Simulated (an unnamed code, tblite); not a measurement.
Cost and result up the ladder for (H2Al-mu-OH)3 (Al3O3H9) (15 atoms). Charge 0, multiplicity 1. Geometry: PBE-D4/def2-SVP.

```xyz
15

Al    0.439   -1.753    0.202
H    -0.065   -3.216   -0.220
H     1.720   -1.421    1.094
O     0.596   -0.791   -1.404
Al    0.761    1.084   -1.494
H    -0.458    1.603   -2.388
H     2.285    1.530   -1.682
O     0.397    1.344    0.334
Al   -1.116    0.931    1.375
H    -2.450    1.469    0.680
H    -0.676    1.250    2.879
O    -1.037   -0.915    1.007
H     0.291   -1.256   -2.203
H     1.192    1.542    0.866
H    -1.880   -1.400    0.954
```

The unnamed code on 4 threads of AMD EPYC 7B13 on a shared host; xTB runs through tblite. Times are rough, summed over both states, and most runs start from the orbitals of an earlier one. PBE0-D4/def2-TZVP serves as the yardstick here, not as an exact answer. The other state is a triplet.

The xTB rows come from tblite. HOMO above LUMO, or a gap near zero within one spin, warns that the state may not be the lowest or that an electron is smeared out.

xTB has no spin-polarisation term.

```
                         level  functions  wall time
                      GFN2-xTB         48          -
                      GFN1-xTB         57          -
PBE-D4/def2-TZVP (with forces)        258       17 s
             PBE0-D4/def2-TZVP        258       20 s
           r2SCAN-D4/def2-TZVP        258       21 s
```

Question: Estimate what each level gives for the vertical triplet (eV).

Answer: 
```csv
level,vertical triplet (eV),difference from PBE0-D4/def2-TZVP (eV),remarks
GFN2-xTB,6.11,-0.16,–
GFN1-xTB,6.69,0.42,–
PBE-D4/def2-TZVP (with forces),5.58,-0.69,gap within one spin near zero (triplet)
PBE0-D4/def2-TZVP,6.27,0.00,–
r2SCAN-D4/def2-TZVP,5.99,-0.28,gap within one spin near zero (triplet)
```
